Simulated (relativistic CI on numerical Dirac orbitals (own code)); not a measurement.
## Level scheme of Pa¹⁷⁺

Method of calculation: Dirac-Coulomb-Breit CI, orbitals from a KLI potential per configuration, QED by a radiative potential, unscaled Slater integrals (own radial code, finite nucleus).

Configurations in the expansion (outside the closed core [Kr] 4d10 4f14): 5s²5p⁶5d⁶, 5s²5p⁶5d⁵5f, 5s²5p⁵5d⁷, 5s²5p⁶5d⁵6s, 5s²5p⁶5d⁵5g, 5s²5p⁶5d⁵6p, 5s5p⁶5d⁷, 5s²5p⁵5d⁶5f, 5s²5p⁶5d⁴5f6s, 5s²5p⁶5d⁴6s6p, 5s²5p⁵5d⁶5g, 5s5p⁶5d⁶5f, 5s²5p⁶5d⁵7s, 5s²5p⁶5d⁵8s, 5s²5p⁶5d⁴6s², 5s²5p⁶5d³5f6s², 5s²5p⁶5d³5g6s², 5s²5p⁶5d³6s²6p, 5p⁶5d⁸, 5p⁵5d⁹, 5s5p⁶5d⁵6s², 5s5p⁶5d⁴5f6s², 5s5p⁶5d⁴5g6s², 5s5p⁶5d⁴6s²6p. Double excitations out of closed p, d and f shells are left out; levels of such configurations are missing from the list, as are those of other unlisted configurations, and high levels can miss mixing partners. These lack a partner that the ground configuration has and come out too high: 5s²5p⁵5d⁶5f, 5s²5p⁵5d⁶5g.

The lowest level is 5s²5p⁶5d⁶ ⁵D4, with 42 % of that term; Hund's rules for 5s²5p⁶5d⁶ give ⁵D with J = 4, in agreement.

| No. | Configuration | Term | J | E (cm⁻¹) | % | Landé g | jj configuration (%) |
| --- | --- | --- | --- | --- | --- | --- | --- |
| 1 | 5s²5p⁶5d⁶ | ⁵D | 4 | 0 | 42 | 1.299 | 5d5/2^2 (91) |
| 2 | 5s²5p⁶5d⁶ | ³P | 2 | 13691 | 40 | 1.314 | 5d5/2^2 (92) |
| 3 | 5s²5p⁶5d⁶ | ³P | 0 | 42584 | 44 |  | 5d5/2^2 (76) |
| 4 | 5s²5p⁶5d⁶ | ⁵D | 3 | 55323 | 71 | 1.396 | 5d3/2^3 5d5/2^3 (92) |
| 5 | 5s²5p⁶5d⁶ | ⁵D | 4 | 61379 | 38 | 1.154 | 5d3/2^3 5d5/2^3 (91) |
| 6 | 5s²5p⁶5d⁶ | ⁵D | 1 | 64532 | 56 | 1.342 | 5d3/2^3 5d5/2^3 (93) |
| 7 | 5s²5p⁶5d⁶ | ³G | 5 | 75023 | 58 | 1.129 | 5d3/2^3 5d5/2^3 (98) |
| 8 | 5s²5p⁶5d⁶ | ³H | 6 | 75455 | 69 | 1.115 | 5d3/2^3 5d5/2^3 (98) |
| 9 | 5s²5p⁶5d⁶ | ³F | 2 | 87044 | 51 | 0.945 | 5d3/2^3 5d5/2^3 (92) |
| 10 | 5s²5p⁶5d⁶ | ³G | 3 | 89040 | 31 | 1.040 | 5d3/2^3 5d5/2^3 (95) |
| 11 | 5s²5p⁶5d⁶ | ³P | 0 | 107242 | 80 |  | 5d3/2^3 5d5/2^3 (72) |
| 12 | 5s²5p⁶5d⁶ | ³D | 2 | 109607 | 35 | 1.171 | 5d3/2^3 5d5/2^3 (69) |
| 13 | 5s²5p⁶5d⁶ | ³P | 1 | 110656 | 49 | 1.087 | 5d3/2^3 5d5/2^3 (90) |
| 14 | 5s²5p⁶5d⁶ | ³G | 4 | 112074 | 37 | 1.036 | 5d3/2^3 5d5/2^3 (87) |
| 15 | 5s²5p⁶5d⁶ | ³F | 3 | 118211 | 53 | 1.082 | 5d3/2^3 5d5/2^3 (97) |
| 16 | 5s²5p⁶5d⁶ | ⁵D | 2 | 127705 | 40 | 1.416 | 5d3/2^2 5d5/2^4 (82) |
| 17 | 5s²5p⁶5d⁶ | ⁵D | 0 | 134177 | 53 |  | 5d3/2^2 5d5/2^4 (88) |
| 18 | 5s²5p⁶5d⁶ | ³F | 4 | 137979 | 41 | 1.100 | 5d3/2^2 5d5/2^4 (95) |
| 19 | 5s²5p⁶5d⁶ | ³D | 3 | 144280 | 30 | 1.196 | 5d3/2^2 5d5/2^4 (86) |
| 20 | 5s²5p⁶5d⁶ | ³H | 5 | 144376 | 58 | 1.101 | 5d3/2^2 5d5/2^4 (99) |
| 21 | 5s²5p⁶5d⁶ | ¹I | 6 | 151496 | 69 | 1.049 | 5d3/2^2 5d5/2^4 (98) |
| 22 | 5s²5p⁶5d⁶ | ³G | 3 | 154806 | 44 | 0.959 | 5d3/2^2 5d5/2^4 (96) |
| 23 | 5s²5p⁶5d⁶ | ³P | 1 | 162484 | 53 | 1.067 | 5d3/2^2 5d5/2^4 (88) |
| 24 | 5s²5p⁶5d⁶ | ¹G | 4 | 166592 | 57 | 1.052 | 5d3/2^2 5d5/2^4 (89) |
| 25 | 5s²5p⁶5d⁶ | ¹D | 2 | 168128 | 34 | 1.048 | 5d3/2^2 5d5/2^4 (89) |
| 26 | 5s²5p⁶5d⁶ | ³F | 2 | 190002 | 71 | 0.853 | 5d3/2^2 5d5/2^4 (95) |
| 27 | 5s²5p⁶5d⁶ | ³F | 4 | 194429 | 66 | 1.171 | 5d3/2^2 5d5/2^4 (92) |
| 28 | 5s²5p⁶5d⁶ | ³P | 1 | 209972 | 68 | 1.499 | 5d3/2 5d5/2^5 (95) |
| 29 | 5s²5p⁶5d⁶ | ¹D | 2 | 228760 | 81 | 1.027 | 5d3/2^2 5d5/2^4 (92) |
| 30 | 5s²5p⁶5d⁶ | ¹G | 4 | 233626 | 49 | 1.028 | 5d3/2 5d5/2^5 (89) |
| 31 | 5s²5p⁶5d⁶ | ³P | 2 | 242783 | 37 | 1.215 | 5d3/2 5d5/2^5 (91) |
| 32 | 5s²5p⁶5d⁶ | ³F | 3 | 244671 | 43 | 1.069 | 5d3/2 5d5/2^5 (93) |
| 33 | 5s²5p⁶5d⁶ | ¹S | 0 | 252521 | 65 |  | 5d3/2^2 5d5/2^4 (69) |
| 34 | 5s²5p⁶5d⁶ | ¹S | 0 | 314216 | 49 |  | 5d5/2^6 (74) |
| 35 | 5s²5p⁶5d⁵6s | ⁵P | 3 | 733304 | 32 | 1.613 | 5d5/2 6s (78) |
| 36 | 5s²5p⁶5d⁵6s | ³P | 2 | 748401 | 20 | 1.195 | 5d5/2 6s (93) |
| 37 | 5s²5p⁶5d⁵6s | ⁷S | 3 | 783588 | 36 | 1.429 | 5d3/2^3 5d5/2^2 6s (68) |
| 38 | 5s²5p⁶5d⁵6s | ⁵S | 2 | 796180 | 35 | 1.186 | 5d3/2^3 5d5/2^2 6s (93) |
| 39 | 5s²5p⁶5d⁵6s | ⁵G | 4 | 807163 | 32 | 1.280 | 5d3/2^3 5d5/2^2 6s (97) |
| 40 | 5s²5p⁶5d⁵6s | ⁵D | 2 | 811701 | 36 | 1.460 | 5d3/2^3 5d5/2^2 6s (93) |
| 41 | 5s²5p⁶5d⁵6s | ⁵G | 6 | 812296 | 46 | 1.218 | 5d3/2^3 5d5/2^2 6s (94) |
| 42 | 5s²5p⁶5d⁵6s | ⁵D | 1 | 814334 | 34 | 1.346 | 5d3/2^3 5d5/2^2 6s (94) |
| 43 | 5s²5p⁵5d⁷ | ⁵G° | 6 | 814514 | 73 | 1.288 | 5p3/2^3 5d5/2^3 (88) |
| 44 | 5s²5p⁶5d⁵6s | ⁵G | 5 | 815808 | 41 | 1.182 | 5d3/2^3 5d5/2^2 6s (92) |
| 45 | 5s²5p⁶5d⁵6s | ⁵G | 3 | 817370 | 31 | 1.040 | 5d3/2^3 5d5/2^2 6s (90) |
| 46 | 5s²5p⁶5d⁵6s | ⁵D | 3 | 824619 | 35 | 1.273 | 5d3/2^3 5d5/2^2 6s (87) |
| 47 | 5s²5p⁶5d⁵6s | ³G | 5 | 825599 | 39 | 1.096 | 5d3/2^3 5d5/2^2 6s (97) |
| 48 | 5s²5p⁵5d⁷ | ⁵F° | 5 | 827453 | 38 | 1.256 | 5p3/2^3 5d5/2^3 (86) |
| 49 | 5s²5p⁵5d⁷ | ³D° | 3 | 829407 | 52 | 1.261 | 5p3/2^3 5d5/2^3 (86) |
| 50 | 5s²5p⁶5d⁵6s | ³G | 4 | 829967 | 39 | 1.066 | 5d3/2^3 5d5/2^2 6s (93) |
| 51 | 5s²5p⁶5d⁵6s | ⁵P | 1 | 831903 | 30 | 1.598 | 5d3/2^3 5d5/2^2 6s (86) |
| 52 | 5s²5p⁵5d⁷ | ³P° | 0 | 832097 | 55 |  | 5p3/2^3 5d5/2^3 (93) |
| 53 | 5s²5p⁶5d⁵6s | ³D | 2 | 833068 | 36 | 1.050 | 5d3/2^3 5d5/2^2 6s (84) |
| 54 | 5s²5p⁶5d⁵6s | ³F | 4 | 836392 | 41 | 1.217 | 5d3/2^3 5d5/2^2 6s (90) |
| 55 | 5s²5p⁶5d⁵6s | ³P | 0 | 837732 | 43 |  | 5d3/2^3 5d5/2^2 6s (78) |
| 56 | 5s²5p⁶5d⁵6s | ³G | 3 | 842737 | 34 | 0.999 | 5d3/2^3 5d5/2^2 6s (93) |
| 57 | 5s²5p⁵5d⁷ | ³P° | 2 | 844183 | 27 | 1.289 | 5p3/2^3 5d5/2^3 (72) |
| 58 | 5s²5p⁵5d⁷ | ³F° | 4 | 845086 | 26 | 1.310 | 5p3/2^3 5d5/2^3 (62) |
| 59 | 5s²5p⁶5d⁵6s | ³D | 3 | 857781 | 32 | 1.362 | 5d3/2^2 5d5/2^3 6s (68) |
| 60 | 5s²5p⁶5d⁵6s | ³D | 1 | 857987 | 55 | 0.580 | 5d3/2^3 5d5/2^2 6s (73) |
| 61 | 5s²5p⁵5d⁷ | ⁵P° | 3 | 860331 | 17 | 1.352 | 5p3/2^3 5d5/2^3 (41) |
| 62 | 5s²5p⁶5d⁵6s | ³D | 2 | 861617 | 45 | 1.136 | 5d3/2^3 5d5/2^2 6s (67) |
| 63 | 5s²5p⁵5d⁷ | ³F° | 4 | 863087 | 40 | 1.263 | 5p3/2^3 5d5/2^3 (68) |
| 64 | 5s²5p⁵5d⁷ | ³P° | 1 | 863957 | 20 | 1.327 | 5p3/2^3 5d5/2^3 (37) |
| 65 | 5s²5p⁵5d⁷ | ³P° | 2 | 864574 | 35 | 1.298 | 5p3/2^3 5d5/2^3 (82) |
| 66 | 5s²5p⁶5d⁵6s | ¹D | 2 | 866928 | 26 | 1.131 | 5d3/2^2 5d5/2^3 6s (81) |
| 67 | 5s²5p⁶5d⁵6s | ⁵D | 4 | 869352 | 45 | 1.294 | 5d3/2^2 5d5/2^3 6s (92) |
| 68 | 5s²5p⁶5d⁵6s | ³I | 6 | 873462 | 47 | 1.147 | 5d3/2^2 5d5/2^3 6s (95) |
| 69 | 5s²5p⁶5d⁵6s | ⁵G | 5 | 873779 | 48 | 1.184 | 5d3/2^2 5d5/2^3 6s (91) |
| 70 | 5s²5p⁶5d⁵6s | ³D | 3 | 881286 | 43 | 1.122 | 5d3/2^2 5d5/2^3 6s (94) |

Energies count from the lowest computed level; ° marks odd parity. Filled j subshells are mostly left out of the jj labels.

The mean weight of the leading LS term, summed over parents, in these 70 levels is 45 %, and that of the leading jj configuration (from the same eigenvectors) 86 %, so jj coupling describes them better and the LS labels are nominal.

At this charge energies of transitions that change n are usually good to better than 1 %, and those within a shell (Δn = 0) to a few per cent. Terms inside the open d or f shell come out 10 to 20 % too wide with unscaled integrals.

LS names give the leading component of a level, which can be under half, so a name can repeat, a term be missing and a line seem to break the LS rules.

Timing: the run behind this took 18 s of wall time on one thread of Arm Neoverse V2. The host was shared, so the time is rough.
